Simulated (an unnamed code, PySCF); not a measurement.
B(F)3(OMe2) (C2H6BF3O), SMILES COC.FB(F)F (of its parts, which are bonded in the computed structure), neutral, multiplicity 1. Atoms are numbered in the order given.

```xyz
13

B     -0.8339     0.0181     0.0000
F     -0.8356     1.3759     0.0000
F     -1.2538    -0.5593     1.1480
F     -1.2538    -0.5593    -1.1480
C      1.5072    -0.0025     1.1974
O      0.8193    -0.3480     0.0000
C      1.5072    -0.0025    -1.1974
H      1.6505     1.0878     1.2539
H      0.8790    -0.3439     2.0262
H      2.4764    -0.5205     1.2132
H      2.4764    -0.5205    -1.2132
H      1.6505     1.0878    -1.2539
H      0.8790    -0.3439    -2.0262
```
Charge 0, spin multiplicity 1.

The structure is a stationary point at PBE0-D3(BJ)/def2-SVP. The isomer is the one that the SMILES or the coordinates give; other isomers of the formula were not compared.

Two levels are set side by side: PBE-D3(BJ)/def2-SVP (unnamed code) and PBE0-D3(BJ)/def2-SVP (unnamed code). Each level has its own optimised geometry; the coordinates shown are those of the second. Frequencies come from the Hessian of PySCF at each geometry. Differences are taken from unrounded values.

```tsv
quantity	PBE0-D3(BJ)	PBE-D3(BJ)	PBE-D3(BJ) minus PBE0-D3(BJ)
mean bond length (Å)	1.266	1.279	0.014
bond B1–F2 (Å)	1.358	1.367	0.009
bond B1–F3 (Å)	1.352	1.362	0.010
bond B1–F4 (Å)	1.352	1.362	0.010
bond B1–O6 (Å)	1.693	1.746	0.053
bond C5–O6 (Å)	1.423	1.437	0.014
bond O6–C7 (Å)	1.423	1.437	0.014
bond C5–H8 (Å)	1.101	1.110	0.009
bond C5–H9 (Å)	1.095	1.103	0.008
bond C5–H10 (Å)	1.099	1.108	0.009
bond C7–H11 (Å)	1.099	1.108	0.009
bond C7–H12 (Å)	1.101	1.110	0.009
bond C7–H13 (Å)	1.095	1.103	0.008
highest harmonic wavenumber (cm⁻¹)	3231	3133	-98
mean harmonic wavenumber (cm⁻¹)	1275	1229	-46
zero-point energy (kcal/mol)	60.14	57.98	-2.16
```

GGA bonds tend to be longer and softer than those of functionals with exact exchange. Differences between two approximate levels are no errors against the true value.
